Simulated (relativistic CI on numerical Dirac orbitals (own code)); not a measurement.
# Radial parameters of Es VIII

These numbers are calculated, not measured: Dirac-Coulomb-Breit CI, separate exchange-only KLI orbitals for each configuration, model QED (radiative potential, 1s self-energy scaled to tabulated hydrogen-like ionisation energies), unscaled Slater integrals (own radial code, finite nucleus).

Slater integrals F^k, G^k are unscaled and averaged over j, outside the closed core [Xe] 4f14 5d10 6p6; ζ comes from projecting the Hamiltonian with its Breit term on Σ l·s of the shell.

- 5f6.6s2: F^2(5f,5f) = 104430, F^4(5f,5f) = 69313, F^6(5f,5f) = 51320, ζ(5f) = 4909.4 cm⁻¹; <r>(5f) = 0.9696, <r^2>(5f) = 1.094 (bohr units).
- 5f5.6s2.7s: F^2(5f,5f) = 106850, F^4(5f,5f) = 71105, F^6(5f,5f) = 52726, ζ(5f) = 5140.9, G^3(5f,7s) = 7058.9 cm⁻¹; <r>(5f) = 0.9503, <r^2>(5f) = 1.047, <r>(7s) = 2.333, <r^2>(7s) = 6.01 (bohr units).
- 5f8: F^2(5f,5f) = 102660, F^4(5f,5f) = 68016, F^6(5f,5f) = 50308, ζ(5f) = 4723.6 cm⁻¹; <r>(5f) = 0.9848, <r^2>(5f) = 1.131 (bohr units).

Averages of the first 6 configurations, taken without configuration mixing, which lowers the lowest level and can move excited configurations by several eV; other configurations of the list can lie among them:

```json
{"Configuration": "5f6.6s2", "Parity": "even", "States": "3003", "Average energy above the lowest level (eV)": "12.3"}
{"Configuration": "5f5.6s2.7s", "Parity": "odd", "States": "4004", "Average energy above the lowest level (eV)": "54.0"}
{"Configuration": "5f8", "Parity": "even", "States": "3003", "Average energy above the lowest level (eV)": "121.6"}
{"Configuration": "5f7.6s", "Parity": "odd", "States": "6864", "Average energy above the lowest level (eV)": "66.3"}
{"Configuration": "5f4.6s2.7s2", "Parity": "even", "States": "1001", "Average energy above the lowest level (eV)": "102.6"}
{"Configuration": "5f5.6s2.8s", "Parity": "odd", "States": "4004", "Average energy above the lowest level (eV)": "83.6"}
```

The run behind this needed 1.7 s of wall time on one thread (processor not recorded).
